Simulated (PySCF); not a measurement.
Stepwise substitution at one centre (Ge Cl-OCH3). Gas-phase values, no solvent. One relaxed conformer stands for each flexible species; it need not be the lowest. Strings in code marks are SMILES.

Level of theory: PySCF 2.14.0 with PBE-D3(BJ)/def2-TZVP // PBE0-D3(BJ)/def2-SVP. Excitations are Tamm–Dancoff values on a coarser integration grid. The basis has no diffuse functions, so Rydberg states are missing or too high.

```
species                                                  T1 excitation (TDA) (eV)  S1 oscillator strength  S1–T1 gap (TDA) (eV)
-------------------------------------------------------  ------------------------  ----------------------  --------------------
0 of 4 Cl replaced by OCH3 (`[Cl][Ge]([Cl])([Cl])[Cl]`)                         –                   0.000                     –
1 of 4 Cl replaced by OCH3 (`[Cl][Ge]([Cl])([Cl])[O]C`)                      4.46                       ?                  0.23
2 of 4 Cl replaced by OCH3                                                   4.81                   0.005                  0.25
3 of 4 Cl replaced by OCH3                                                   5.26                       ?                  0.29
```

Question: What belongs in the gaps?

Answer: 
- 1 of 4 Cl replaced by OCH3 (`[Cl][Ge]([Cl])([Cl])[O]C`), S1 oscillator strength: 0.005
- 3 of 4 Cl replaced by OCH3, S1 oscillator strength: 0.005
